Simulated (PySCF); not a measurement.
```xyz
3
charge 0 multiplicity 1, angstrom
O     0.0000    0.0000   -0.9046
Br    1.5507    0.0000    0.0917
Br   -1.5507    0.0000    0.0917
```

These are results of PBE0/[O def2-SVP, Br def2-SVP], no relativity, density fitting, PySCF, not measurements.

This geometry of OBr2 is a stationary point at this level.

Task: What is the point group?

Result: C2v.

Task: Is it a minimum?

Result: Yes: all harmonic wavenumbers are real.

Task: What are the dipole moment and the gap between the highest occupied and lowest empty levels?

Result: 1.18 D and 4.10 eV.

Task: What is the atomisation energy, with and without zero-point energy?

Result: 363 kJ/mol without, 355 kJ/mol with.

Timing: the PySCF run behind this (3 atoms in its input) needed 8.7 s of wall time on 4 threads (processor not recorded).
